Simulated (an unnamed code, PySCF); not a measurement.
This unnamed-code input computes a r2SCAN/def2-TZVPD energy:

Unnamed-code input:
```yaml
crystal:
  periodic: [false, false, false]
  atoms:
    - {symbol: C, position_ang: [-1.80766745, -0.12541184, 0.05783242]}
    - {symbol: C, position_ang: [-0.64325662, -1.09471643, 0.03534137]}
    - {symbol: C, position_ang: [0.66971766, -0.81910144, -0.00925837]}
    - {symbol: C, position_ang: [1.11178125, 0.50812232, -0.04162774]}
    - {symbol: N, position_ang: [1.62036726, 1.56467281, -0.07225544]}
    - {symbol: H, position_ang: [-1.45419284, 0.90727546, 0.03235136]}
    - {symbol: H, position_ang: [-2.48054554, -0.27739282, -0.79844251]}
    - {symbol: H, position_ang: [-2.42606234, -0.25270018, 0.95808535]}
    - {symbol: H, position_ang: [-0.96521916, -2.14324777, 0.06006774]}
basis:
  gaussian:
    orbitals: def2-TZVPD
hamiltonian:
  xc: {name: r2SCAN}
total_charge: -1
output: {forces: true}
```

Q: Write an input for the same energy in PySCF and say what it gives.

A: 
```python
from pyscf import gto, scf, dft

mol = gto.M(
    atom='''
    C    -1.80766745   -0.12541184    0.05783242
    C    -0.64325662   -1.09471643    0.03534137
    C     0.66971766   -0.81910144   -0.00925837
    C     1.11178125    0.50812232   -0.04162774
    N     1.62036726    1.56467281   -0.07225544
    H    -1.45419284    0.90727546    0.03235136
    H    -2.48054554   -0.27739282   -0.79844251
    H    -2.42606234   -0.25270018    0.95808535
    H    -0.96521916   -2.14324777    0.06006774
    ''',
    basis='def2-tzvpd',
    charge=-1,
    spin=0,
    verbose=4,
)

mf = dft.RKS(mol, xc='r2scan').density_fit(auxbasis='def2-universal-jkfit')
mf.grids.level = 4
mf.conv_tol = 1e-9
mf.max_cycle = 100
mf.max_memory = 1500
mf.kernel()
if not mf.converged:
    mf = mf.newton()
    mf.kernel(mf.make_rdm1())
mf.analyze()
```
It gives -209.49530 Eh, and the unnamed code -209.49526 Eh, a difference of 0.04 mEh, from the treatment of integrals and grids.

It need not be the lowest isomer of its formula. Whether it binds its extra electron was not tested at this geometry.
